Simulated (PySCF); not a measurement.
Work out the structure from these simulated measurements.

Formula: C2H8BN.

- Triplet: lowest triplet excitation (Tamm–Dancoff): 5.35 eV [TDA wB97X-D/def2-SVPD]
- Rotational structure: rotational constants A, B, C: 9.144, 9.079, 4.834 GHz [PBE0-D3(BJ)/def2-SVP]
- Couplings: largest of the computed one-bond spin–spin couplings (means over like bonds): 11B–1H +141.5 (×2), 13C–1H +140.9 (×6), 15N–11B -31.1, 15N–13C -10.5 (×2) Hz [B3LYP/pcJ-1, spin–dipole term left out for some pairs]
- Polarisability: 50.8 au [wB97X-D/def2-SVPD]
- Dipole: 1.93 D [wB97X-D/def2-SVPD]
- NMR, other nuclei: isotropic shieldings of nuclei other than C and H, by class: 73 (1 B), 151 (1 N) ppm [GIAO HF/pcSseg-2]
- 13C NMR: chemical shifts (computed TMS as zero) by class: 42.7 (2 C) ppm [GIAO HF/pcSseg-2]
- 1H NMR: chemical shifts (computed TMS as zero) by class: 4.39 (2 H), 2.79 (6 H) ppm [GIAO HF/pcSseg-2]

The electronic properties come from PySCF, for the isolated species, density fitting. Levels stand in brackets. Geometry: PBE0-D3(BJ)/def2-SVP; no solvent, vibrations or thermal averaging. Each NMR value is the plain mean over a class of atoms that symmetry, rotation or inversion makes alike.

Q: Propose a structure and show how it fits.

A: Numbering: `[BH2:1][N:2]([CH3:3])[CH3:4]`. 2 carbons fall into 1 class: N-methyl carbon [C3/C4] (42.7 ppm, 2 C). Hydrogen classes from least to most shielded: 2 H on a three-coordinate boron, B1 (4.39 ppm), 6 H on 2 N-methyl carbons, C3/C4 (2.79 ppm, a mean of values up to 0.7 ppm apart in this geometry). The other shieldings belong to: 73 ppm, three-coordinate boron [B1]; 151 ppm, boron-bound nitrogen [N2]. The couplings run between: +141.5 Hz, three-coordinate boron [B1] and its hydrogen (with 1 like pair); +140.9 Hz, N-methyl carbon [C3] and its hydrogen (with 5 like pairs); -31.1 Hz, boron-bound nitrogen [N2] and three-coordinate boron [B1]; -10.5 Hz, boron-bound nitrogen [N2] and N-methyl carbon [C3] (with 1 like pair). The optimised geometry has point group C2v and is an asymmetric top. Structure: `BN(C)C`. Computed isomers that give other values at the same levels: `CBNC` (C2H8BN) (rotational constant A: 32.991 GHz; this holds for the one conformer computed); `CCBN` (C2H8BN) (rotational constant A: 22.858 GHz; this holds for the one conformer computed); `CB(C)N` (rotational constant A: 8.201 GHz; this holds for the one conformer computed). The assignments are read from this structure; whether some other isomer fits the data as well wasn't checked.

Wall times with 12 atoms in the input: HF/pcSseg-2 NMR shielding, 17 s; PBE0-D3(BJ)/def2-SVP geometry optimisation (4 runs), 16 to 44 s each; B3LYP/pcJ-1 indirect spin-spin coupling, 20 s; TDDFT wB97X-D/def2-SVPD, 36 s. They ran on one thread of various Arm Neoverse and Intel Xeon processors. Each time covers all that its run computed. The hosts were shared, so the times are rough.
